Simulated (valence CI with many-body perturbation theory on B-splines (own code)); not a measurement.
Results of a calculation; reference values are marked as such.
# Level structure of Rn54+

Level of theory: relativistic CI+MBPT: four valence electrons over a frozen Dirac-Fock core [Ar] 3d10, radial functions for each j: 11 s, 11 p, 10 d, 8 f, 5 g, 2 h, with the one-electron correlation potential Σ1 (screened to all orders), the two-electron term Σ2, the three-electron term Σ3, Breit, model QED; selected single and double excitations, second order for the rest, scaled by the run's own slope (own B-spline code, finite nucleus).

The last digits are not significant, and no measured levels were compared; by estimate large intervals hold to a few tenths of a per cent, small ones and those within an open d or f shell to about a per cent. Among the levels kept, up to 430 cm⁻¹ of a level comes from second order outside the variational space, and about a tenth of that is noise between levels of different J, which matters for small intervals.

Levels 46 to 90 of 182, with energies above the lowest level, (4s^2 4p1/2^2) J=0. "Leading %" is the weight of the configuration and term that name the level; weights of strongly mixed levels are sums over their largest components and can fall short. In the jj column 3d3/2^4 stands for four electrons in 3d with j = 3/2.

| No. | Configuration | Term | J | E (× 10³ cm⁻¹) | Leading % | g | Leading jj |
| --- | --- | --- | --- | --- | --- | --- | --- |
| 46 | 4s4p²4d | ³G | 3 | 6197.2 | 44 | 0.954 | 4s 4p1/2 4p3/2 4d3/2 (95 %) |
| 47 | 4s4p²4d | ⁵D | 4 | 6283.1 | 48 | 1.390 | 4s 4p1/2 4p3/2 4d5/2 (99 %) |
| 48 | 4s4p³ | ³P° | 2 | 6290.0 | 50 | 1.446 | 4s 4p3/2^3 (97 %) |
| 49 | 4s4p²4d | ³D | 1 | 6305.5 | 47 | 0.964 | 4s 4p1/2 4p3/2 4d3/2 (90 %) |
| 50 | 4s4p²4d | ³P | 0 | 6343.4 | 74 |  | 4s 4p1/2 4p3/2 4d3/2 (84 %) |
| 51 | 4s4p²4d | ³F | 2 | 6347.9 | 35 | 0.982 | 4s 4p1/2 4p3/2 4d3/2 (88 %) |
| 52 | 4s4p²4d | ³G | 5 | 6385.5 | 60 | 1.271 | 4s 4p1/2 4p3/2 4d5/2 (98 %) |
| 53 | 4s4p²4d | ³P | 2 | 6393.9 | 37 | 1.379 | 4s 4p1/2 4p3/2 4d5/2 (96 %) |
| 54 | 4s4p³ | ¹P° | 1 | 6442.2 | 37 | 1.188 | 4s 4p3/2^3 (98 %) |
| 55 | 4s4p²4d | ³F | 3 | 6450.6 | 42 | 1.252 | 4s 4p1/2 4p3/2 4d5/2 (94 %) |
| 56 | 4s4p²4d | ³D | 3 | 6495.6 | 60 | 1.299 | 4s 4p1/2 4p3/2 4d5/2 (94 %) |
| 57 | 4s4p²4d | ³P | 1 | 6497.8 | 41 | 1.170 | 4s 4p1/2 4p3/2 4d5/2 (86 %) |
| 58 | 4s4p²4f | ³F° | 2 | 6512.1 | 43 | 0.635 | 4s 4p1/2^2 4f5/2 (98 %) |
| 59 | 4s4p²4d | ¹G | 4 | 6518.3 | 43 | 1.154 | 4s 4p1/2 4p3/2 4d5/2 (92 %) |
| 60 | 4s4p²4f | ³F° | 3 | 6519.9 | 29 | 1.068 | 4s 4p1/2^2 4f5/2 (95 %) |
| 61 | 4s4p²4d | ¹D | 2 | 6521.5 | 35 | 1.109 | 4s 4p1/2 4p3/2 4d5/2 (90 %) |
| 62 | 4s4p²4d | ³D | 3 | 6568.5 | 41 | 1.234 | 4s 4p1/2 4p3/2 4d5/2 (96 %) |
| 63 | 4s4p²4d | ³F | 4 | 6582.3 | 52 | 1.164 | 4s 4p1/2 4p3/2 4d5/2 (93 %) |
| 64 | 4s4p²4d | ³D | 1 | 6591.6 | 41 | 0.893 | 4s 4p1/2 4p3/2 4d5/2 (95 %) |
| 65 | 4s4p²4f | ³F° | 4 | 6633.2 | 37 | 1.260 | 4s 4p1/2^2 4f7/2 (98 %) |
| 66 | 4s4p²4d | ³P | 1 | 6651.0 | 30 | 1.355 | 4s 4p1/2 4p3/2 4d5/2 (96 %) |
| 67 | 4s4p²4d | ³P | 0 | 6658.2 | 48 |  | 4s 4p1/2 4p3/2 4d5/2 (90 %) |
| 68 | 4s4p²4d | ³D | 2 | 6663.1 | 43 | 1.162 | 4s 4p1/2 4p3/2 4d5/2 (94 %) |
| 69 | 4s4p²4f | ³G° | 3 | 6665.3 | 26 | 1.006 | 4s 4p1/2^2 4f7/2 (95 %) |
| 70 | 4s4p²4d | ¹F | 3 | 6676.2 | 43 | 1.061 | 4s 4p1/2 4p3/2 4d5/2 (93 %) |
| 71 | 4s4p²4d | ³P | 2 | 6697.7 | 41 | 1.173 | 4s 4p1/2 4p3/2 4d5/2 (93 %) |
| 72 | 4s²4d² | ³F | 2 | 6808.7 | 64 | 0.792 | 4s^2 4d3/2^2 (89 %) |
| 73 | 4s²4d² | ³P | 0 | 6894.7 | 63 |  | 4s^2 4d3/2^2 (89 %) |
| 74 | 4s²4d² | ³F | 3 | 7111.9 | 71 | 1.060 | 4s^2 4d3/2 4d5/2 (71 %) |
| 75 | 4s²4d² | ¹G | 4 | 7126.1 | 50 | 1.044 | 4s^2 4d3/2 4d5/2 (62 %) |
| 76 | 4s²4d² | ³P | 2 | 7158.3 | 35 | 1.104 | 4s^2 4d3/2 4d5/2 (76 %) |
| 77 | 4p³4d | ³F° | 2 | 7184.8 | 30 | 1.023 | 4p1/2^2 4p3/2 4d3/2 (92 %) |
| 78 | 4s²4d² | ³P | 1 | 7189.0 | 92 | 1.499 | 4s^2 4d3/2 4d5/2 (92 %) |
| 79 | 4s²4p4f | ³F | 3 | 7216.1 | 30 | 0.997 | 4s^2 4p3/2 4f5/2 (71 %) |
| 80 | 4p³4d | ³P° | 0 | 7219.4 | 59 |  | 4p1/2^2 4p3/2 4d3/2 (94 %) |
| 81 | 4p³4d | ³D° | 1 | 7244.2 | 32 | 1.106 | 4p1/2^2 4p3/2 4d3/2 (95 %) |
| 82 | 4s²4p4f | ³D | 2 | 7244.9 | 41 | 0.977 | 4s^2 4p3/2 4f5/2 (81 %) |
| 83 | 4s²4p4f | ³D | 1 | 7259.3 | 96 | 0.500 | 4s^2 4p3/2 4f5/2 (96 %) |
| 84 | 4p³4d | ³F° | 3 | 7259.7 | 27 | 1.092 | 4p1/2^2 4p3/2 4d3/2 (91 %) |
| 85 | 4s²4p4f | ³F | 4 | 7271.3 | 57 | 1.160 | 4s^2 4p3/2 4f7/2 (60 %) |
| 86 | 4s²4p4f | ³D | 3 | 7328.7 | 43 | 1.163 | 4s^2 4p3/2 4f7/2 (94 %) |
| 87 | 4s²4p4f | ³G | 5 | 7330.4 | 98 | 1.197 | 4s^2 4p3/2 4f7/2 (98 %) |
| 88 | 4s²4d² | ³F | 4 | 7346.5 | 42 | 1.124 | 4s^2 4p3/2 4f5/2 (35 %) |
| 89 | 4s²4p4f | ¹D | 2 | 7396.9 | 48 | 1.108 | 4s^2 4p3/2 4f7/2 (80 %) |
| 90 | 4p⁴ | ³P | 1 | 7447.3 | 92 | 1.450 | 4p1/2 4p3/2^3 (92 %) |

A run of the calculation behind this needed 2.9 min of wall time on one thread of Arm Neoverse V1. The host was shared with other jobs.
